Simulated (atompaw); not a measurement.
Pseudopotential generation for O: PAW (atompaw), PBEsol, scalar-relativistic.

atompaw 4.2.0.5 input, output lines left out:

```
O 8
GGA-PBESOL scalarrelativistic loggrid 1500 logderivrange -4 5 226
2 2 0 0 0 0
2 1 4
0 0 0
c
v
v
1
2.00 1.55 1.60 1.30
y
-0.65
n
y
-0.15
n
custom polynom2 7 10 vanderbiltortho besselshape
2 0.5 troulliermartins
1.05
1.05
2.00
2.00
```

All-electron outer shells of the reference configuration (PBEsol, scalar-relativistic, ld1.x):

```json
{"shell": "1s", "level (eV)": "-512.77", "outermost node (bohr)": "–", "outermost maximum (bohr)": "0.13"}
{"shell": "2s", "level (eV)": "-23.81", "outermost node (bohr)": "0.28", "outermost maximum (bohr)": "0.87"}
{"shell": "2p", "level (eV)": "-8.97", "outermost node (bohr)": "–", "outermost maximum (bohr)": "0.82"}
```

Problem. Estimate the cutoffs (Ry, on a coarse ladder) from which the occupation-weighted sum of valence levels, in a spherical-Bessel basis at the reference potential, stays within 10 and 1 mRy of its value at 400 Ry.

Solution. 18 Ry and 25 Ry.

Problem. What does a ghost test show?

Solution. No extra level below or beside the all-electron valence levels (s, p, d, f tested).

Problem. Is the overlap operator S = 1 + Σ q|β⟩⟨β| positive definite (Bessel basis up to 400 Ry)?

Solution. Yes: its lowest eigenvalue is 0.45 (s channel).

The atompaw run behind this took 1.9 s of wall time on one thread (processor not recorded).
